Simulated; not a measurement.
Steps of a relaxation of C3H8BNSi, SMILES `BC[SiH2]N=C=C` with RKS PBE-D4/def2-SVP.

```sh
$ dft run in.yaml --threads 4 --pin off --events-out ev --progress --plain --max-ram 10444MiB
```

```yaml
crystal:
  periodic: [false, false, false]
  atoms:
    - {symbol: B, position_ang: [-0.101300, -2.262500, 0.087200]}
    - {symbol: C, position_ang: [0.859000, -1.095900, 0.553300]}
    - {symbol: Si, position_ang: [1.129200, 0.130500, -0.843100]}
    - {symbol: N, position_ang: [-0.299500, 0.939500, -1.285300]}
    - {symbol: C, position_ang: [-1.021600, 1.588900, -0.436400]}
    - {symbol: C, position_ang: [-1.690200, 2.294300, 0.466800]}
    - {symbol: H, position_ang: [-1.222300, -1.926200, -0.243700]}
    - {symbol: H, position_ang: [0.224200, -3.333100, 0.054900]}
    - {symbol: H, position_ang: [0.441200, -0.544700, 1.472400]}
    - {symbol: H, position_ang: [1.829100, -1.559100, 0.865500]}
    - {symbol: H, position_ang: [1.700900, -0.574300, -1.976800]}
    - {symbol: H, position_ang: [2.144700, 1.151600, -0.360300]}
    - {symbol: H, position_ang: [-2.354500, 3.138600, 0.142900]}
    - {symbol: H, position_ang: [-1.651900, 2.023100, 1.531500]}
basis:
  gaussian: {orbitals: def2-SVP}
hamiltonian: {xc: pbe, dispersion: d4}
relax: {f_tol: 0.03, max_steps: 200}
```

Positions (Å) and forces (eV/Å) along the path, 11 of 36 steps:

```xyz
14
step=1 energy=-13265.5193 eV
B    -0.101   -2.263    0.087   -0.826    3.403    0.395
C     0.859   -1.096    0.553   -0.384   -0.928    1.054
Si    1.129    0.131   -0.843    1.746    0.284    0.820
N    -0.299    0.940   -1.285   -4.014    2.265    2.897
C    -1.022    1.589   -0.436    2.488   -1.711   -2.547
C    -1.690    2.294    0.467   -0.546    0.484   -0.619
H    -1.222   -1.926   -0.244   -0.149   -0.224   -0.031
H     0.224   -3.333    0.055    0.823   -2.624   -0.211
H     0.441   -0.545    1.472    0.220   -0.356   -0.995
H     1.829   -1.559    0.866   -0.001    0.472   -0.111
H     1.701   -0.574   -1.977    0.232   -0.393   -0.821
H     2.145    1.152   -0.360    0.005   -0.106   -0.047
H    -2.354    3.139    0.143    0.524   -0.404    0.238
H    -1.652    2.023    1.532   -0.117   -0.162   -0.022
14
step=5 energy=-13266.3878 eV
B    -0.038   -2.331    0.128   -0.016   -0.040    0.040
C     0.955   -1.215    0.556   -0.156   -0.069   -0.029
Si    1.152    0.113   -0.797    0.076   -0.278    0.105
N    -0.467    0.777   -1.026   -0.058    0.041   -0.146
C    -1.072    1.606   -0.355   -0.063    0.076    0.121
C    -1.775    2.452    0.387   -0.045    0.043    0.050
H    -1.240   -2.115    0.100    0.095    0.015    0.013
H     0.348   -3.448   -0.185    0.025    0.122   -0.059
H     0.524   -0.597    1.380    0.129   -0.038   -0.038
H     1.975   -1.567    0.817   -0.003    0.033    0.029
H     1.635   -0.441   -2.105   -0.049    0.020    0.029
H     2.119    1.147   -0.297    0.058    0.100   -0.021
H    -1.869    3.518    0.127    0.031   -0.093    0.003
H    -2.262    2.070    1.300   -0.023    0.069   -0.097
14
step=9 energy=-13266.4366 eV
B     0.006   -2.377    0.120   -0.011   -0.038   -0.004
C     0.981   -1.274    0.598   -0.025   -0.004    0.052
Si    1.119    0.078   -0.734    0.043   -0.017   -0.028
N    -0.481    0.803   -0.946   -0.008    0.020    0.033
C    -1.097    1.658   -0.317   -0.032   -0.029    0.019
C    -1.824    2.551    0.342   -0.023    0.099    0.009
H    -1.198   -2.252    0.272    0.055   -0.012   -0.002
H     0.426   -3.376   -0.446   -0.030    0.094   -0.005
H     0.624   -0.703    1.484    0.022   -0.024   -0.027
H     2.028   -1.613    0.755   -0.016    0.011   -0.015
H     1.536   -0.475   -2.062   -0.003   -0.008    0.013
H     2.126    1.106   -0.284   -0.009   -0.002   -0.001
H    -1.825    3.614    0.048    0.008   -0.122    0.016
H    -2.436    2.229    1.200    0.029    0.031   -0.060
14
step=10 energy=-13266.4449 eV
B     0.016   -2.375    0.111   -0.027   -0.119   -0.058
C     0.987   -1.285    0.621    0.048   -0.039    0.031
Si    1.114    0.066   -0.711    0.026    0.019   -0.007
N    -0.484    0.797   -0.907   -0.030    0.026    0.059
C    -1.108    1.658   -0.295   -0.007    0.023   -0.042
C    -1.839    2.575    0.326    0.057   -0.005   -0.071
H    -1.181   -2.301    0.344    0.103   -0.034   -0.032
H     0.436   -3.305   -0.574   -0.097    0.185    0.103
H     0.658   -0.735    1.530    0.007   -0.024   -0.027
H     2.041   -1.625    0.732   -0.031    0.010   -0.004
H     1.508   -0.502   -2.040    0.007    0.010    0.008
H     2.133    1.092   -0.279   -0.022   -0.014   -0.012
H    -1.819    3.625   -0.003   -0.004   -0.040    0.004
H    -2.475    2.287    1.174   -0.031    0.002    0.048
14
step=13 energy=-13266.4567 eV
B    -0.025   -2.321    0.106    0.008   -0.096    0.075
C     1.054   -1.340    0.628    0.132    0.035    0.104
Si    1.139    0.076   -0.642   -0.011   -0.036    0.060
N    -0.495    0.728   -0.829    0.000    0.019    0.091
C    -1.131    1.621   -0.279   -0.004    0.052   -0.068
C    -1.865    2.582    0.269   -0.120    0.069   -0.036
H    -1.169   -2.290    0.532    0.076    0.015   -0.056
H     0.258   -3.130   -0.768   -0.043    0.095    0.056
H     0.851   -0.852    1.613    0.037   -0.134   -0.220
H     2.096   -1.750    0.598   -0.225    0.092    0.000
H     1.566   -0.437   -1.981    0.004    0.008   -0.024
H     2.106    1.131   -0.169    0.008    0.014    0.009
H    -1.910    3.580   -0.204    0.017   -0.173    0.101
H    -2.489    2.374    1.155    0.119    0.040   -0.092
14
step=16 energy=-13266.4715 eV
B    -0.013   -2.351    0.108   -0.031   -0.017   -0.067
C     1.088   -1.387    0.607   -0.027    0.059    0.037
Si    1.130    0.086   -0.588   -0.007   -0.021   -0.049
N    -0.522    0.693   -0.746   -0.046    0.062    0.067
C    -1.153    1.633   -0.273    0.075   -0.126   -0.075
C    -1.891    2.621    0.211   -0.055    0.054    0.061
H    -1.136   -2.326    0.577    0.014    0.002    0.016
H     0.218   -3.121   -0.809    0.000   -0.005    0.003
H     0.915   -0.947    1.610    0.032   -0.015    0.042
H     2.122   -1.787    0.523    0.023   -0.024    0.005
H     1.555   -0.356   -1.956    0.019    0.025    0.004
H     2.072    1.145   -0.069    0.000   -0.016   -0.005
H    -1.981    3.570   -0.337   -0.014   -0.004    0.007
H    -2.416    2.496    1.171    0.016    0.026   -0.045
14
step=19 energy=-13266.4788 eV
B    -0.020   -2.339    0.099   -0.011   -0.072    0.004
C     1.129   -1.430    0.602    0.030    0.007    0.050
Si    1.126    0.090   -0.531    0.045    0.007   -0.038
N    -0.547    0.649   -0.655   -0.064    0.135    0.051
C    -1.175    1.627   -0.260    0.014   -0.094   -0.020
C    -1.916    2.646    0.156    0.037    0.012    0.007
H    -1.105   -2.348    0.651    0.025    0.007   -0.022
H     0.144   -3.043   -0.886   -0.019    0.050    0.030
H     1.032   -1.056    1.643   -0.008   -0.015   -0.047
H     2.146   -1.850    0.434   -0.022    0.002   -0.010
H     1.554   -0.280   -1.920   -0.010    0.003    0.021
H     2.045    1.156    0.015   -0.011   -0.004    0.004
H    -2.047    3.539   -0.475   -0.011   -0.066    0.042
H    -2.381    2.610    1.154    0.005    0.028   -0.071
14
step=20 energy=-13266.4784 eV rejected
B    -0.019   -2.343    0.104   -0.066    0.063   -0.123
C     1.147   -1.449    0.601    0.041   -0.024    0.064
Si    1.128    0.090   -0.508    0.034   -0.024   -0.051
N    -0.549    0.640   -0.620   -0.031    0.129    0.073
C    -1.172    1.630   -0.248   -0.031   -0.064   -0.012
C    -1.909    2.663    0.144   -0.058    0.030   -0.059
H    -1.094   -2.352    0.678    0.056   -0.041   -0.004
H     0.106   -2.995   -0.925   -0.002    0.029    0.120
H     1.074   -1.095    1.652    0.001   -0.030   -0.059
H     2.157   -1.875    0.403   -0.037    0.027   -0.002
H     1.550   -0.260   -1.905   -0.006    0.005    0.024
H     2.042    1.156    0.047   -0.007   -0.009    0.007
H    -2.096    3.513   -0.537    0.051   -0.137    0.143
H    -2.377    2.649    1.144    0.054    0.045   -0.120
14
step=28 energy=-13266.4860 eV
B    -0.049   -2.288    0.102    0.017   -0.049   -0.004
C     1.206   -1.505    0.575    0.031   -0.006    0.040
Si    1.159    0.100   -0.429    0.029    0.000   -0.036
N    -0.528    0.621   -0.485   -0.070    0.060    0.025
C    -1.196    1.611   -0.207    0.047   -0.025   -0.009
C    -1.968    2.653    0.072    0.040   -0.002   -0.049
H    -1.056   -2.337    0.783   -0.001    0.012   -0.010
H    -0.046   -2.850   -0.982   -0.004    0.038    0.039
H     1.240   -1.241    1.653   -0.013   -0.018   -0.064
H     2.170   -1.962    0.255   -0.040    0.011    0.009
H     1.551   -0.164   -1.854   -0.002    0.009    0.020
H     2.071    1.145    0.167   -0.009    0.005    0.000
H    -2.157    3.421   -0.694   -0.008   -0.031    0.033
H    -2.410    2.767    1.072   -0.016   -0.003    0.005
14
step=32 energy=-13266.4870 eV
B    -0.063   -2.266    0.109    0.006   -0.009    0.005
C     1.214   -1.511    0.568    0.000    0.001   -0.014
Si    1.174    0.102   -0.424    0.029   -0.012    0.001
N    -0.516    0.616   -0.480   -0.006   -0.005   -0.001
C    -1.187    1.603   -0.207   -0.021    0.028   -0.001
C    -1.967    2.641    0.067   -0.005   -0.021    0.001
H    -1.061   -2.301    0.803    0.003    0.006   -0.004
H    -0.086   -2.815   -0.980   -0.004    0.005    0.002
H     1.264   -1.256    1.645    0.002   -0.001    0.011
H     2.163   -1.986    0.234   -0.007    0.003    0.001
H     1.574   -0.147   -1.848   -0.003    0.002    0.001
H     2.076    1.149    0.184   -0.005   -0.002    0.000
H    -2.178    3.393   -0.706    0.004    0.005    0.003
H    -2.421    2.749    1.063    0.008    0.000   -0.006
14
step=36 energy=-13266.4875 eV
B    -0.089   -2.217    0.120    0.011    0.008   -0.001
C     1.234   -1.526    0.555   -0.006   -0.013    0.005
Si    1.203    0.106   -0.405    0.000    0.001   -0.001
N    -0.494    0.603   -0.468   -0.003    0.016    0.009
C    -1.183    1.583   -0.211    0.003   -0.020   -0.013
C    -1.984    2.608    0.047   -0.007    0.001    0.000
H    -1.065   -2.225    0.845    0.003   -0.001   -0.001
H    -0.170   -2.743   -0.978    0.002    0.004    0.009
H     1.327   -1.299    1.637   -0.003   -0.002   -0.019
H     2.152   -2.030    0.181   -0.011    0.006    0.004
H     1.613   -0.113   -1.831    0.003   -0.001    0.002
H     2.087    1.152    0.228    0.001    0.000   -0.001
H    -2.206    3.349   -0.734    0.005   -0.001    0.001
H    -2.439    2.721    1.041    0.002    0.001    0.005
```

Hardware: 4 threads of an Arm Neoverse V1 on a shared host. Wall time 57 s, peak host memory 0.18 GiB.
